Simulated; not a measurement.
Question: Coulomb parameter of the 4f shell of the praseodymium ion Pr3+ in the model configuration [Xe] 4f1 5d1, as a second difference U = [E(n + 0.25) + E(n - 0.25) - 2 E(n)] / (0.25)^2 with all orbitals relaxed. "Bare": the charge of the atom changes with n. "Screened": the 5d shell takes up the change at fixed total charge, which measures U(4f,4f) + U(5d,5d) - 2 U(4f,5d). Calculated with a radial shooting solver on a logarithmic mesh with Libxc functionals: scalar-relativistic Kohn-Sham, LDA (Slater exchange, Perdew-Wang correlation), spin-unpolarised, spherical densities, point nucleus. Estimate both.

Answer: U(bare) = 18.656 eV, U(screened by 5d) = 5.342 eV, against the Slater integral F0(4f,4f) = 26.637 eV with frozen orbitals.

Cost: 5 timed runs behind this took 0.18 s of wall time each, on one thread (processor not recorded).
